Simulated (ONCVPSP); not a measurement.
# Building the ONCV potential for hafnium (PBE, scalar-relativistic).

ONCVPSP 4.0.1 input, shortened (lines: element, Z, core and valence counts, functional; n l f; lmax; l rc ep ncon nbas qcut; lloc lpopt rc5 dvloc0; l nproj debl; icmod fcfact rcfact), PBE, scalar-relativistic:

```
  Hf 72.00   10    3        4      upf
    1    0    2.00
    2    0    2.00
    2    1    6.00
    3    0    2.00
    3    1    6.00
    3    2   10.00
    4    0    2.00
    4    1    6.00
    4    2   10.00
    4    3   14.00
    5    0    2.00
    5    1    6.00
    5    2    2.00
    3
    0    1.65    0.00    4    7    8.30
    1    2.20    0.00    4    9    6.60
    2    2.25    0.00    4    8    5.60
    3    1.85    0.05    5   10    6.20
    4    3    1.25    0.00
    0    2    1.70
    1    2    3.70
    2    2    0.50
    3    2    1.20
    1    0.20    0.00
```

In the s channel the program set the typed energies aside and used -3.017, 0.250 Ha. In the d channel the program set the typed energies aside and used -0.614, 0.250 Ha.

Calculated quality:

```json
{
  "Cutoffs needed": "23 Ha and 27 Ha (the cutoffs (Ha) at which the residual kinetic energy of the hardest occupied pseudo-wave falls to 1 and 0.1 mHa per electron) The cutoffs count occupied waves only; projector 2 of the f channel, the hardest unoccupied one, needs 143 Ha at the loose tolerance.",
  "Ghost test": "ghosts flagged at negative energy: f at -16.7 eV; GHOST(+) flagged for s at 251.7 eV; a true bound ghost makes a file unfit for plane-wave use",
  "Largest excitation error": "-36 meV (all-electron minus pseudo) for 5s2 5p6 5d1, out of 4 test configurations",
  "rms error of d²Exc/dni dnj": "8.57 mHa without and 2.07 mHa with the model core"
}
```

Generation and tests took about 6.3 s on one core of a shared server CPU.
